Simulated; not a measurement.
**Molecular dynamics of H3OSeSi, charge -1**

Input:

```yaml
crystal:
  periodic: [false, false, false]
  atoms:
    - { symbol: O, position_ang: [-0.970196, -1.318393, -0.750512] }
    - { symbol: Si, position_ang: [-0.465932, 0.076473, -0.391606] }
    - { symbol: Se, position_ang: [0.964399, 0.273742, 1.563967] }
    - { symbol: H, position_ang: [0.545781, 0.842442, -1.323335] }
    - { symbol: H, position_ang: [-1.397719, 1.089949, 0.141471] }
    - { symbol: H, position_ang: [1.944963, -0.560426, 0.840321] }
total_charge: -1
basis:
  gaussian: { orbitals: def2-SVP }
hamiltonian:
  xc: lda
md:
  timestep: 1.0
  n_steps: 150
  ensemble: nve
  temperature: 300.0
  initial_velocities: maxwell_boltzmann
  seed: 385296
scf:
  lower_state_search: "off"
```

Launched with:

```bash
$ dft run input.yaml --threads 1 --pin off --max-ram 2048MiB --backend cpu --events-out ev --progress --plain --runs-dir out
```

It goes on from the last frame of an earlier run, with new velocities.

Output, in part (one step line in 6, the closing report, with atoms numbered from 0):

```
md step     0: t =     0.00 fs  T =   300.0 K  F+E_penalty+E_count = -75173.23762937 eV  E_kin = 0.155112 eV  conserved = -75173.08251737 eV  (16 SCF iters)
md step     6: t =     6.00 fs  T =   343.0 K  F+E_penalty+E_count = -75173.26051273 eV  E_kin = 0.177324 eV  conserved = -75173.08318886 eV  (22 SCF iters)
md step    12: t =    12.00 fs  T =   226.0 K  F+E_penalty+E_count = -75173.19983628 eV  E_kin = 0.116861 eV  conserved = -75173.08297480 eV  (21 SCF iters)
md step    18: t =    18.00 fs  T =   157.4 K  F+E_penalty+E_count = -75173.16340088 eV  E_kin = 0.081402 eV  conserved = -75173.08199888 eV  (22 SCF iters)
md step    24: t =    24.00 fs  T =   300.3 K  F+E_penalty+E_count = -75173.23817706 eV  E_kin = 0.155288 eV  conserved = -75173.08288938 eV  (21 SCF iters)
md step    30: t =    30.00 fs  T =   323.2 K  F+E_penalty+E_count = -75173.25050806 eV  E_kin = 0.167130 eV  conserved = -75173.08337805 eV  (20 SCF iters)
md step    36: t =    36.00 fs  T =   321.9 K  F+E_penalty+E_count = -75173.24987512 eV  E_kin = 0.166437 eV  conserved = -75173.08343773 eV  (21 SCF iters)
md step    42: t =    42.00 fs  T =   126.1 K  F+E_penalty+E_count = -75173.14763239 eV  E_kin = 0.065193 eV  conserved = -75173.08243940 eV  (20 SCF iters)
md step    48: t =    48.00 fs  T =   283.1 K  F+E_penalty+E_count = -75173.22948218 eV  E_kin = 0.146374 eV  conserved = -75173.08310797 eV  (22 SCF iters)
md step    54: t =    54.00 fs  T =   468.5 K  F+E_penalty+E_count = -75173.32555874 eV  E_kin = 0.242252 eV  conserved = -75173.08330683 eV  (20 SCF iters)
md step    60: t =    60.00 fs  T =   213.7 K  F+E_penalty+E_count = -75173.19250403 eV  E_kin = 0.110470 eV  conserved = -75173.08203364 eV  (21 SCF iters)
md step    66: t =    66.00 fs  T =   178.7 K  F+E_penalty+E_count = -75173.17568770 eV  E_kin = 0.092379 eV  conserved = -75173.08330826 eV  (20 SCF iters)
md step    72: t =    72.00 fs  T =   271.3 K  F+E_penalty+E_count = -75173.22386881 eV  E_kin = 0.140264 eV  conserved = -75173.08360486 eV  (20 SCF iters)
md step    78: t =    78.00 fs  T =   364.2 K  F+E_penalty+E_count = -75173.27133471 eV  E_kin = 0.188286 eV  conserved = -75173.08304897 eV  (21 SCF iters)
md step    84: t =    84.00 fs  T =   342.8 K  F+E_penalty+E_count = -75173.26077739 eV  E_kin = 0.177258 eV  conserved = -75173.08351955 eV  (21 SCF iters)
md step    90: t =    90.00 fs  T =   243.1 K  F+E_penalty+E_count = -75173.20892907 eV  E_kin = 0.125684 eV  conserved = -75173.08324521 eV  (21 SCF iters)
md step    96: t =    96.00 fs  T =   226.3 K  F+E_penalty+E_count = -75173.19943503 eV  E_kin = 0.117017 eV  conserved = -75173.08241777 eV  (22 SCF iters)
md step   102: t =   102.00 fs  T =   229.2 K  F+E_penalty+E_count = -75173.20128921 eV  E_kin = 0.118510 eV  conserved = -75173.08277964 eV  (22 SCF iters)
md step   108: t =   108.00 fs  T =   377.8 K  F+E_penalty+E_count = -75173.27928941 eV  E_kin = 0.195327 eV  conserved = -75173.08396252 eV  (21 SCF iters)
md step   114: t =   114.00 fs  T =   304.3 K  F+E_penalty+E_count = -75173.24047858 eV  E_kin = 0.157348 eV  conserved = -75173.08313061 eV  (21 SCF iters)
md step   120: t =   120.00 fs  T =   138.7 K  F+E_penalty+E_count = -75173.15465256 eV  E_kin = 0.071700 eV  conserved = -75173.08295270 eV  (21 SCF iters)
md step   126: t =   126.00 fs  T =   263.0 K  F+E_penalty+E_count = -75173.21983352 eV  E_kin = 0.135957 eV  conserved = -75173.08387621 eV  (20 SCF iters)
md step   132: t =   132.00 fs  T =   329.8 K  F+E_penalty+E_count = -75173.25320222 eV  E_kin = 0.170512 eV  conserved = -75173.08269005 eV  (21 SCF iters)
md step   138: t =   138.00 fs  T =   327.5 K  F+E_penalty+E_count = -75173.25181533 eV  E_kin = 0.169355 eV  conserved = -75173.08245996 eV  (20 SCF iters)
md step   144: t =   144.00 fs  T =   228.2 K  F+E_penalty+E_count = -75173.20118955 eV  E_kin = 0.117963 eV  conserved = -75173.08322648 eV  (21 SCF iters)
md step   150: t =   150.00 fs  T =   166.9 K  F+E_penalty+E_count = -75173.16899579 eV  E_kin = 0.086296 eV  conserved = -75173.08269952 eV  (22 SCF iters)
Total energy: -75173.16902342 eV, -2762.5630074066 hartree
Atom 0 at    -0.994242    -1.315146    -0.770782 Å, force    -0.032429    -1.566051    -0.361252 eV/Å
Atom 1 at    -0.429641     0.059122    -0.373264 Å, force    -1.232614     2.449386     0.473826 eV/Å
Atom 2 at     0.964001     0.278433     1.564978 Å, force    -0.181132     0.021498    -0.313410 eV/Å
Atom 3 at     0.253445     0.932914    -1.449182 Å, force     0.361940    -0.235851     0.111279 eV/Å
Atom 4 at    -1.564234     1.128345     0.070863 Å, force     0.651045    -0.434196    -0.003755 eV/Å
Atom 5 at     1.805548    -0.624925     0.768229 Å, force     0.433189    -0.234785     0.093312 eV/Å
Dipole moment:     0.781107     0.299243     0.676954 e Å
```

All steps were run. The conserved energy stayed within 0.28 meV per atom of its start (net change -0.03 meV per atom), so the integration is sound. A run of 0.15 ps of so small a system gives no equilibrium averages. Limits of this set-up: an anion without diffuse functions, the dipole of an ion depends on the origin.

The same pairs are bonded in the first frame and the last. Pairs count as bonded within 1.25 times the sum of covalent radii (0.12 Å more for H–H).

Last frame:

```xyz
6
Properties=species:S:1:pos:R:3
O -0.994 -1.315 -0.771
Si -0.430 0.059 -0.373
Se 0.964 0.278 1.565
H 0.253 0.933 -1.449
H -1.564 1.128 0.071
H 1.806 -0.625 0.768
```

Time of the run: 2 min on 1 thread of Arm Neoverse V2, on a shared host, peak memory 0.1 GiB.
